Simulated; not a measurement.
Reaction (formal exchange of groups at the Si–O bond): `O[Si]O[SiH3]` + `FC#[C][GeH3]` → `FC#[C][GeH2][SiH3]` + `O[Si]O`

Gas-phase electronic energies from the program, PBE0-D4/def2-TZVP geometries. CCSD(T)/CBS adds triple-zeta CCSD(T) − MP2 to the extrapolated MP2 energy (def2 sets, frozen cores). This one scheme is used for every species. For Ge outer-core shells are correlated without core-valence functions, which leaves a few kJ/mol of doubt a bond. Scalar relativity is left out up to krypton. Each species was taken in one conformer, which may not be the lowest.

```tsv
species	CCSD(T)/CBS(def2) energy (Eh)
`O[Si]O[SiH3]`	-731.01400
`FC#[C][GeH3]`	-2253.70460
`FC#[C][GeH2][SiH3]`	-2543.99145
`O[Si]O`	-440.69726
```

Problem. Work out ΔE.

Solution. ΔE = (-2543.99145) + (-440.69726) − (-731.01400) − (-2253.70460) = 0.02989 Eh = +18.8 kcal/mol.

Largest T1 diagnostic among the species: 0.015.

From PBE to PBE0 (25 % exact exchange), in def2-TZVPP and without D4, ΔE moves by +1.7 kcal/mol. Leaving LDA and LC-ωPBE aside and taking each functional with its dispersion term where it has one, the values, not all of them listed here, spread over 7.6 kcal/mol, from PBE-D4 to BHLYP-D4. In def2-TZVPP, CCSD(T) changes the Hartree–Fock value by −6.1 kcal/mol (the triples alone add −0.7 kcal/mol) and MP2 changes it by −5.2 kcal/mol.

Wall times of runs on species here (5 to 10 atoms): PBE-D4/def2-TZVPP single point (4 runs), 0.65 to 2.6 s each; PBE0-D4/def2-TZVP vibrational analysis (4 runs), 16 s to 9.3 min each. They ran on 2 to 4 threads of various AMD EPYC, Arm Neoverse and Intel Xeon processors (where recorded). Some hosts were shared, and the program was a development build.
